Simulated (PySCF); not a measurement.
C6H4F3NS.
Structure used (PBE0-D3(BJ)/def2-SVP), in Å, numbered top down from 1:
```xyz
15
C6H4F3NS angstrom
F      2.094    1.390   -1.153
C      2.598    0.565   -0.240
F      2.632   -0.648   -0.782
F      3.840    0.943    0.030
S      1.661    0.598    1.316
C      0.100    0.042    0.677
C     -0.853    0.950    0.213
C     -2.067    0.451   -0.248
C     -2.272   -0.929   -0.221
N     -1.367   -1.799    0.221
C     -0.208   -1.323    0.661
H     -0.637    2.020    0.215
H     -2.846    1.120   -0.622
H     -3.219   -1.351   -0.574
H      0.530   -2.048    1.023
```

Computed with PySCF at PBE0/def2-SVPD, non-relativistic, on one gas-phase PBE0-D3(BJ)/def2-SVP geometry that isn't relaxed in the solvent. The solvent is an IEF-PCM continuum (cavity from Bondi-type radii × 1.2). Only the electrostatic response of the medium enters.

Gas phase at PBE0/def2-SVPD: HOMO -7.71 eV, LUMO -1.62 eV, dipole 2.54 D.

Task: What does the continuum do to the energy, the frontier levels and the dipole at PBE0/def2-SVPD in chloroform and dimethylsulfoxide?

Result: 
```json
{"solvent": "chloroform", "ε": "4.711", "E(solvent) − E(gas) (kcal/mol)": "-3.36", "polarisation term (kcal/mol)": "-3.79", "distortion of the solute (kcal/mol)": "0.43", "HOMO (eV)": "-7.68", "LUMO (eV)": "-1.48", "dipole (D)": "3.14"}
{"solvent": "dimethylsulfoxide", "ε": "46.83", "E(solvent) − E(gas) (kcal/mol)": "-4.74", "polarisation term (kcal/mol)": "-5.63", "distortion of the solute (kcal/mol)": "0.89", "HOMO (eV)": "-7.69", "LUMO (eV)": "-1.45", "dipole (D)": "3.41"}
```

The polarisation term is half the interaction of the solute with the surface charges that it induces; the rest is the cost of distorting the solute's density. The sum is the electrostatic part of solvation alone. From chloroform to dimethylsulfoxide the lowering changes by a factor 1.41, Onsager's factor (ε − 1)/(2ε + 1) by 1.36 and ε itself by 9.9.

Task: Which radius a makes the point-dipole formula ΔE = −[(ε − 1)/(2ε + 1)]·μ²/a³ give the value in dimethylsulfoxide, with the gas-phase dipole?

Result: μ = 1.001 au and |ΔE| = 0.00756 Eh give a = 2.12 Å; the farthest nucleus lies 3.96 Å from the centroid of the nuclei, so such a sphere wouldn't even hold the nuclei. The formula assumes a rigid point dipole at the centre of a sphere.

Task: Give the dipole vector in the frame of the coordinates (D, pointing from negative to positive charge), gas and dimethylsulfoxide.

Result: Gas (-2.06, 1.49, 0.03), solvent (-2.57, 2.23, 0.00). Its length changes by +34 % and its direction by 5°.

Task: How does the static polarisability (PBE0/def2-SVPD, frozen core, with the continuum's full static response) change?

Result: 
```csv
medium,isotropic (au),principal values (au),⟨r²⟩ of the electrons (bohr²)
gas,97.2,"70.0, 93.0, 128.7",1939.0
chloroform,122.0,"86.0, 120.4, 159.5",1938.7
dimethylsulfoxide,134.5,"95.4, 135.4, 172.7",1938.7
```

The isotropic value in dimethylsulfoxide is 1.38 times the gas-phase one; no cavity-field correction is applied. ⟨r²⟩ is taken about the centre of nuclear charge.

Cost: 3 timed runs behind this (TDDFT PBE0/def2-SVPD; inputs of 15 atoms) took 64 to 94 s of wall time each, on one thread of Arm Neoverse V1. The hosts were shared with other jobs.
